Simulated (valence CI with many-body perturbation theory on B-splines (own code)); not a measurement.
Which ion has this spectrum?

A relativistic CI+MBPT calculation for an atom or ion with 72 electrons gives these levels (cm⁻¹):

```csv
J,Parity,E,g
0,even,0,
1,even,298642,1.50
4,even,332889,1.06
2,even,340502,1.18
3,even,348110,1.10
2,even,619422,1.35
0,even,621080,
4,even,631150,1.14
3,even,633926,1.20
5,even,645956,1.09
6,even,656249,1.07
1,even,657316,1.03
3,even,664212,1.05
4,even,669383,1.04
```

The energies are calculated, and their last digits are not significant.

Problem. Which is it?
A. Cn40+
B. Ds38+
C. Nh41+
D. Fl42+

Solution. A. Cn40+, ground level (5d3/2^4) J=0.

Timing: the calculation behind this took 2.5 min on one thread of Arm Neoverse V1. The host was shared, so the time is rough.
